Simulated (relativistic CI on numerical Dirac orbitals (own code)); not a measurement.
## Hyperfine structure of Ac21+, mass number 227

Computed by Dirac-Coulomb-Breit CI, separate exchange-only KLI orbitals for each configuration, QED by a radiative potential, unscaled Slater integrals (own radial code, finite nucleus).

Configurations in the expansion (outside the closed core [Kr] 4d10 4f14): 5s2 5p6, 5s2 5p5 5d, 5s 5p6 5d, 5s2 5p5 5f, 5s 5p6 5f, 5s2 5p5 5g, 5s2 5p5 6s, 5s 5p6 5g, 5s2 5p5 6p, 5p6 5d2, 5p5 5d3, 5p5 5d2 5f, 5p5 5d2 5g, 5p5 5d2 6s. Double excitations out of closed p, d and f shells are left out; levels of such configurations are missing from the list, as are those of other unlisted configurations, and high levels can miss mixing partners. These lack a partner that the ground configuration has and come out too high: 5s2 5p5 6p.

Nuclear spin I = 3/2, μ = 1.1 μN, Q = 1.74 b (tables of Stone and Pyykkö). The electronic factors are computed for point nuclear moments, without core polarisation or the Bohr-Weisskopf and QED corrections.

```json
{"Level": "5s2 5p5 5d 3P°_1", "E (eV)": "89.176", "A (GHz)": "10.12", "B (GHz)": "23.6"}
{"Level": "5s2 5p5 5d 3F°_3", "E (eV)": "91.040", "A (GHz)": "12.87", "B (GHz)": "-76.8"}
{"Level": "5s2 5p5 5d 3D°_2", "E (eV)": "91.793", "A (GHz)": "12.68", "B (GHz)": "-7.25"}
{"Level": "5s2 5p5 5d 3F°_4", "E (eV)": "97.562", "A (GHz)": "8.597", "B (GHz)": "-74.4"}
{"Level": "5s2 5p5 5d 3D°_3", "E (eV)": "102.162", "A (GHz)": "7.351", "B (GHz)": "30.3"}
{"Level": "5s2 5p5 5d 3F°_2", "E (eV)": "140.691", "A (GHz)": "63.25", "B (GHz)": "21.7"}
{"Level": "5s2 5p5 5d 1P°_1", "E (eV)": "152.942", "A (GHz)": "-45.64", "B (GHz)": "3.61"}
{"Level": "5s 5p6 5d 3D_1", "E (eV)": "200.772", "A (GHz)": "-105.8", "B (GHz)": "0.667"}
```

Levels with J = 0, under 50 % of one LS term, or S terms without an open s electron are left out. Small factors come from cancelling terms and can be off by tens of per cent or more.

At this charge energies of transitions that change n are usually good to better than 1 %, and those within a shell (Δn = 0) to a few per cent.

Task: Give the hyperfine levels of 5s2 5p5 5d 3F°_2 relative to its centre of gravity.

Result: With K = F(F + 1) − I(I + 1) − J(J + 1), E = AK/2 + B[¾K(K + 1) − I(I + 1)J(J + 1)]/[2I(2I − 1)J(2J − 1)]: F = 1/2: -265.6, F = 3/2: -189.7, F = 5/2: -45.19, F = 7/2: 195.2 GHz.

LS names give the leading component of a level, which can be under half, so a name can repeat, a term be missing and a line seem to break the LS rules.

The run behind this took 2.4 s of wall time on one thread of Arm Neoverse N1. The host was shared, so the time is rough.
